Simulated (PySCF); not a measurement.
These are PBE-D3(BJ)/def2-TZVP // B3LYP-D3(BJ)/def2-TZVP (PySCF 2.14.0) values and carry that method's errors. Isolated molecules, 0 K electronic values unless said otherwise. One relaxed conformer stands for a flexible species; it need not be the lowest. Excitations are Tamm–Dancoff values on a coarser integration grid. The basis has no diffuse functions, so Rydberg states are missing or too high.

Reference species (SMILES): `O(C1CC1)C` (C–O–C–C torsion 83°) (neutral, multiplicity 1).

- HOMO: -5.71 eV
- T1 excitation (TDA): 6.30 eV

Changed species: `NC1CC1` (X = amino; the reference has X = methoxy).

### Question
Give the shifts of the HOMO and T1 excitation (TDA).

### Answer
the HOMO goes up by 0.29 eV, to -5.42 eV; the T1 excitation (TDA) decreases by 0.57 eV, to 5.73 eV.
